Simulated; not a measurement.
Calculated with an electronic-structure code (gas phase, PBE0-D4/def2-TZVP geometries, no zero-point term in ΔE). CCSD(T)/CBS adds triple-zeta CCSD(T) − MP2 to the extrapolated MP2 energy (def2 sets, frozen cores). This one scheme is used for every species. For Se outer-core shells are correlated without core-valence functions, which leaves a few kJ/mol of doubt a bond. Scalar relativity is left out up to krypton. One conformer a species, not always the lowest.

Reaction (formal exchange of groups at the Se–C bond): `N=C=C([SiH3])[SeH]` + `[SiH3]P` → `P[SiH2][SeH]` + `N=C=C[SiH3]`

```csv
species,CCSD(T)/CBS(def2) energy (Eh)
`N=C=C([SiH3])[SeH]`,-2823.53880
`[SiH3]P`,-633.00997
`P[SiH2][SeH]`,-3033.74999
`N=C=C[SiH3]`,-422.83912
```

(1) Work out ΔE.

Largest T1 diagnostic among the species: 0.015.

## Answers

(1) ΔE = (-3033.74999) + (-422.83912) − (-2823.53880) − (-633.00997) = -0.04034 Eh = -105.9 kJ/mol.

From BLYP to BHLYP (50 % exact exchange), in def2-TZVPP and without D4, ΔE moves by −7.7 kJ/mol. In def2-TZVPP, CCSD(T) changes the Hartree–Fock value by +10.2 kJ/mol (the triples alone add +2.3 kJ/mol) and MP2 changes it by +10.1 kJ/mol. Leaving LDA and LC-ωPBE aside and taking each functional with its dispersion term where it has one, the values, not all of them listed here, spread over 14.9 kJ/mol, from r2SCAN0-D4 to BLYP-D4.

Wall times of runs on species here (7 to 10 atoms): BLYP-D4/def2-TZVPP single point (4 runs), 1.9 to 2.8 s each; PBE0-D4/def2-TZVPP single point (4 runs), 2.1 to 4.5 s each; PBE0-D4/def2-TZVP relaxation (4 runs), 15 to 58 s each; PBE0-D4/def2-TZVP vibrational analysis (4 runs), 87 s to 3.4 min each. They ran on 2 to 4 threads of Arm Neoverse V1 (where recorded). Some hosts were shared with other jobs. The program was a development build.
